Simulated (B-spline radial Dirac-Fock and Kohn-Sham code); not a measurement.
Po⁶³⁺: scattering cross sections and density moments

System: polonium as Po⁶³⁺, [Ar] 3d3.

Model: Dirac-Fock densities. Program: a radial atomic solver.

```
Sum of ⟨r⟩                          : 2.217 bohr
Sum of ⟨r²⟩                         : 0.3429 bohr²
Sum of ⟨1/r⟩                        : 497.57 per bohr
Langevin diamagnetic susceptibility : -0.272 × 10⁻⁶ cm³/mol
Lamb shielding (α²/3)Σ⟨1/r⟩         : 8832 ppm
```

Coherent scattering is the Thomson cross section weighted by f₀², without anomalous dispersion; incoherent scattering is Klein-Nishina weighted by S. The Lamb formula is the non-relativistic shielding expression. Electron correlation is left out. A dash stands where the photon energy is too low for the approximation behind that column; near and below the binding energies the other columns are rough too.

```csv
hν (keV),coherent (b),incoherent (b),incoherent per electron (b)
1,293.1,–,–
2,292.5,–,–
10,271.9,–,–
17.4793,235.6,–,–
20,221.7,–,–
30,168.8,–,–
50,98.68,4.549,0.217
500,2.644,5.603,0.267
```

Incoherent scattering overtakes coherent scattering between 50 and 500 keV.

Values without a named source are computed, but for edge energies of neutral atoms, which are taken from tables.
